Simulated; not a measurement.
```yaml
crystal:
  periodic: [false, false, false]
  atoms:
    - {symbol: Pr, position_ang: [0.424889, -0.539186, -0.980751]}
    - {symbol: O, position_ang: [1.956000, -0.015734, 0.073256]}
    - {symbol: C, position_ang: [2.805220, 0.360523, 0.947653]}
    - {symbol: H, position_ang: [3.475221, 1.027742, 0.562991]}
    - {symbol: H, position_ang: [3.345735, -0.422608, 1.317311]}
    - {symbol: H, position_ang: [2.359146, 0.815480, 1.744441]}
    - {symbol: O, position_ang: [-0.641831, 0.962193, -1.558624]}
    - {symbol: C, position_ang: [-1.448973, 1.939326, -1.703125]}
    - {symbol: H, position_ang: [-1.598557, 2.163451, -2.687811]}
    - {symbol: H, position_ang: [-1.103981, 2.789261, -1.255821]}
    - {symbol: H, position_ang: [-2.366329, 1.741541, -1.301823]}
    - {symbol: O, position_ang: [-0.690043, -1.690031, 0.089660]}
    - {symbol: C, position_ang: [-1.456841, -2.173756, 0.987807]}
    - {symbol: H, position_ang: [-0.970747, -2.846625, 1.581391]}
    - {symbol: H, position_ang: [-2.256186, -2.660052, 0.580461]}
    - {symbol: H, position_ang: [-1.832705, -1.451533, 1.602995]}
basis:
  gaussian: {orbitals: def2-mTZVPP}
magnetization: {spin_polarized: true, initial_magnetization: 2}
hamiltonian: {xc: {name: wB97}}
scf: {omitted_lower_state_checks: [starts]}
output: {forces: true}
```

```sh
$ dft run in.yaml --threads 4 --pin off --events-out ev --progress --plain --max-ram 6963MiB
```

Shortened log:

```
Functional definition: wB97
2193 factors; their error is unknown
684 factors; integrals over basis functions are off by at most 1.6e-5 eV
mean field evaluation 1: about -23435.1016 eV, gradient 9.8e1 eV
mean field evaluation 2: about -21556.4936 eV, gradient 9.7e2 eV
mean field evaluation 4: about -23465.9767 eV, gradient 2.3e1 eV
mean field evaluation 8: about -23468.4587 eV, gradient 9.5e-1 eV
mean field evaluation 16: about -23468.4746 eV, gradient 3.0e-2 eV
mean field evaluation 32: about -23468.4211 eV, gradient 4.4e0 eV
mean field -23468.56999681 eV, -862.4540398145 hartree, gradient 9.6e-6 eV, S^2 2.002029; 0 other end points of the search recorded, 0 dependent functions left out
reference -23468.56998060 eV, -862.4540392192 hartree; 42, 40 occupied and 201, 203 virtual orbitals, 2193 factors
Total energy: -23468.56998060 eV, -862.4540392192 hartree
Atom 0 at     0.424889    -0.539186    -0.980751 Å, force     2.246910    -3.006197    -5.289717 eV/Å
Atom 1 at     1.956000    -0.015734     0.073256 Å, force    -0.484574    -0.474628    -1.622671 eV/Å
Atom 2 at     2.805220     0.360523     0.947653 Å, force     2.052980     0.870079     1.988991 eV/Å
Atom 3 at     3.475221     1.027742     0.562991 Å, force     2.346650     2.261988    -1.127305 eV/Å
Atom 4 at     3.345735    -0.422608     1.317311 Å, force     1.913102    -2.531133     1.355903 eV/Å
Atom 5 at     2.359146     0.815480     1.744441 Å, force    -1.356341     1.563816     2.773788 eV/Å
Atom 6 at    -0.641831     0.962193    -1.558624 Å, force     1.340096    -1.046800    -0.592206 eV/Å
Atom 7 at    -1.448973     1.939326    -1.703125 Å, force    -1.871034     2.306463    -0.403469 eV/Å
Atom 8 at    -1.598557     2.163451    -2.687811 Å, force    -0.619861     0.895794    -3.263586 eV/Å
Atom 9 at    -1.103981     2.789261    -1.255821 Å, force     1.018999     2.965990     1.453262 eV/Å
Atom 10 at    -2.366329     1.741541    -1.301823 Å, force    -3.158779    -0.511538     1.305865 eV/Å
Atom 11 at    -0.690043    -1.690031     0.089660 Å, force     0.981892    -0.416503    -1.703236 eV/Å
Atom 12 at    -1.456841    -2.173756     0.987807 Å, force    -1.777961    -1.208161     2.052138 eV/Å
Atom 13 at    -0.970747    -2.846625     1.581391 Å, force     1.490774    -2.305799     2.106604 eV/Å
Atom 14 at    -2.256186    -2.660052     0.580461 Å, force    -2.767795    -1.690124    -1.203440 eV/Å
Atom 15 at    -1.832705    -1.451533     1.602995 Å, force    -1.355058     2.326754     2.169077 eV/Å
Dipole moment:     0.155414    -0.229627    -0.390766 e Å
Checks for a lower state left out: starts
```

It took 4.2 min on 4 threads of Intel Xeon on a shared host, peak host memory 2 GiB.

In the def2 sets Pr takes a core potential; there is no spin–orbit coupling. With an open 4f shell the SCF may have ended on a state above the lowest.
